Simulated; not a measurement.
Reactions of `[BH2][SbH][CH3]`.

Gas-phase electronic energies from the program, PBE0-D4/def2-TZVP geometries. CCSD(T)/CBS is the MP2 limit (def2-TZVPP, def2-QZVPP) plus CCSD(T) − MP2 in def2-TZVPP, frozen cores. Functionals use def2-TZVPP. def2 core potentials past Kr. For Ge, Sb outer-core shells are correlated without core-valence functions, which leaves a few kJ/mol of doubt a bond. Scalar relativity is left out up to krypton. One conformer a species, not always the lowest.

```json
{"reaction": "`[BH2][SbH][CH3]` + `C=CCC` → `BC(=C)CC` + `[CH3][SbH2]`", "B2PLYP (kJ/mol)": "-17", "ωB97X-V (kJ/mol)": "-18", "ωB97M-V (kJ/mol)": "-20", "r2SCAN-D4 (kJ/mol)": "-17", "CCSD(T)/CBS(def2) (kJ/mol)": "-13"}
{"reaction": "`[BH2][SbH][CH3]` + `CC(=O)N(C)C` → `[CH3][SbH][C](C)=O` + `BN(C)C`", "B2PLYP (kJ/mol)": "-100", "ωB97X-V (kJ/mol)": "-87", "ωB97M-V (kJ/mol)": "-95", "r2SCAN-D4 (kJ/mol)": "-92", "CCSD(T)/CBS(def2) (kJ/mol)": "-99"}
{"reaction": "`[BH2][SbH][CH3]` + `C1N[SiH2]1` → `BN1C[SiH2]1` + `[CH3][SbH2]`", "B2PLYP (kJ/mol)": "-144", "ωB97X-V (kJ/mol)": "-141", "ωB97M-V (kJ/mol)": "-144", "r2SCAN-D4 (kJ/mol)": "-140", "CCSD(T)/CBS(def2) (kJ/mol)": "-134"}
{"reaction": "`[BH2][SbH][CH3]` + `CC(N)[SiH2]N` → `[BH2][Sb]([CH3])[CH3]` + `NC[SiH2]N`", "B2PLYP (kJ/mol)": "-16", "ωB97X-V (kJ/mol)": "-10", "ωB97M-V (kJ/mol)": "-11", "r2SCAN-D4 (kJ/mol)": "-13", "CCSD(T)/CBS(def2) (kJ/mol)": "-17"}
{"reaction": "`[BH2][SbH][CH3]` + `C=C[NH][GeH3]` → `B[N]([GeH3])C=C` + `[CH3][SbH2]`", "B2PLYP (kJ/mol)": "-141", "ωB97X-V (kJ/mol)": "-140", "ωB97M-V (kJ/mol)": "-144", "r2SCAN-D4 (kJ/mol)": "-138", "CCSD(T)/CBS(def2) (kJ/mol)": "-141"}
{"reaction": "`[BH2][SbH][CH3]` + `CSBCl` → `C[S][SbH][CH3]` + `BBCl`", "B2PLYP (kJ/mol)": "59", "ωB97X-V (kJ/mol)": "55", "ωB97M-V (kJ/mol)": "58", "r2SCAN-D4 (kJ/mol)": "60", "CCSD(T)/CBS(def2) (kJ/mol)": "58"}
{"reaction": "`[BH2][SbH][CH3]` + `O=CCO` → `[CH3][SbH][CH2]O` + `BC=O`", "B2PLYP (kJ/mol)": "52", "ωB97X-V (kJ/mol)": "57", "ωB97M-V (kJ/mol)": "54", "r2SCAN-D4 (kJ/mol)": "52", "CCSD(T)/CBS(def2) (kJ/mol)": "53"}
{"reaction": "`[BH2][SbH][CH3]` + `N[Si]1(O)CN1` → `B[Si]1(O)CN1` + `[CH3][SbH][NH2]`", "B2PLYP (kJ/mol)": "107", "ωB97X-V (kJ/mol)": "105", "ωB97M-V (kJ/mol)": "110", "r2SCAN-D4 (kJ/mol)": "106", "CCSD(T)/CBS(def2) (kJ/mol)": "109"}
{"reaction": "`[BH2][SbH][CH3]` + `OC(F)F` → `[CH3][SbH][OH]` + `BC(F)F`", "B2PLYP (kJ/mol)": "6", "ωB97X-V (kJ/mol)": "8", "ωB97M-V (kJ/mol)": "9", "r2SCAN-D4 (kJ/mol)": "15", "CCSD(T)/CBS(def2) (kJ/mol)": "7"}
{"reaction": "`[BH2][SbH][CH3]` + `CNCCN` → `[CH3][SbH][CH3]` + `BNCCN`", "B2PLYP (kJ/mol)": "-205", "ωB97X-V (kJ/mol)": "-198", "ωB97M-V (kJ/mol)": "-205", "r2SCAN-D4 (kJ/mol)": "-202", "CCSD(T)/CBS(def2) (kJ/mol)": "-203"}
```

Largest T1 diagnostic: 0.021, for `BC=O`.

Wall-clock times of runs on species here (6 to 15 atoms): PBE0-D4/def2-TZVPP single point (29 runs), 1.1 to 11 s each on 2 to 4 threads, plus one NVIDIA H100 GPU for 2 of the runs; B97M-V/def2-TZVPP single point (19 runs), 3.4 to 20 s each on 2 to 4 threads, plus one NVIDIA H100 GPU for one of the runs; MP2/def2-QZVPP single point (29 runs), 5.5 to 56 s each on 2 to 4 threads, plus one NVIDIA H100 GPU for 2 of the runs; PBE0-D4/def2-TZVP vibrational analysis (19 runs), 29 s to 5.4 min each on 2 to 4 threads, plus one NVIDIA H100 GPU for one of the runs. They ran on various AMD EPYC, Arm Neoverse and Intel Xeon processors (where recorded). Some hosts and some GPUs were shared with other jobs. The program was a development build.
